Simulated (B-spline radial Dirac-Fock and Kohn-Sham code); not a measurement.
# Dipole and non-dipole photoemission parameters of Po 3d3/2

System: the free polonium atom, [Xe] 4f14 5d10 6s2 6p4; threshold 2798.0 eV (tabulated edge). Level of theory: Dirac-Hartree-Slater photoionisation with a Latter tail; cross sections with all multipoles, angular parameters from the dipole term and its interference with E2; a radial B-spline solver.

Input of the calculation (task.json; shells as n, l, electrons):

```json
{"items": [{
  "Z": 84,
  "q": 0,
  "cfg": [[1, 0, 2], [2, 0, 2], [2, 1, 6], [3, 0, 2], [3, 1, 6], [3, 2, 10], [4, 0, 2], [4, 1, 6], [4, 2, 10], [4, 3, 14], [5, 0, 2], [5, 1, 6], [5, 2, 10], [6, 0, 2], [6, 1, 4]],
  "A": 209,
  "rrms": 5.5628,
  "do": "xps",
  "hv": [62.2, 75.5, 87.2, 106.0, 123.0, 126.0, 128.0, 197.0, 386.0, 400, 442.0, 521.0, 571.0, 600, 800, 840.0, 1253.6, 1880.0, 2000, 2520.0, 2984.4, 3230.0, 3380.0, 4060.0, 4960.0, 5400.0, 5414.7, 5770.0, 15000],
  "edges": {"K": 93105.0, "L1": 16939.0, "L2": 16244.0, "L3": 13814.0, "M1": 4149.0, "M2": 3854.0, "M3": 3302.0, "M4": 2798.0, "M5": 2683.0, "N1": 995.0, "N2": 851.0, "N3": 705.0, "N4": 500.0, "N5": 473.0, "N6": 184.0, "N7": 184.0, "O1": 177.0, "O2": 132.0, "O3": 104.0}
}]}
```

Run with: `python xray2_run.py task.json out`

For linearly polarised light dσ/dΩ = σ/(4π) [1 + β P₂(cos θ) + (δ + γ cos²θ) sin θ cos φ], with θ from the polarisation vector and φ the angle between the beam and the projection of the electron momentum on the plane normal to the polarisation.

```
hν (eV)  σ (kb)      β       γ       δ
 2984.4     227  0.375  -0.118  -0.019
   3230     186  0.587  -0.230  -0.029
   3380     165  0.699  -0.262  -0.019
   4060       ?      ?       ?       ?
   4960    57.2  1.179   0.017   0.068
   5400    44.6  1.224   0.140   0.081
 5414.7    44.3  1.225   0.144   0.081
   5770    36.7  1.251   0.243   0.089
  15000    1.70  1.196   1.916   0.222
```

Q: Give the values at 4060 eV.

A: σ = 101 kb, β = 1.005, γ = -0.211, δ = 0.030.
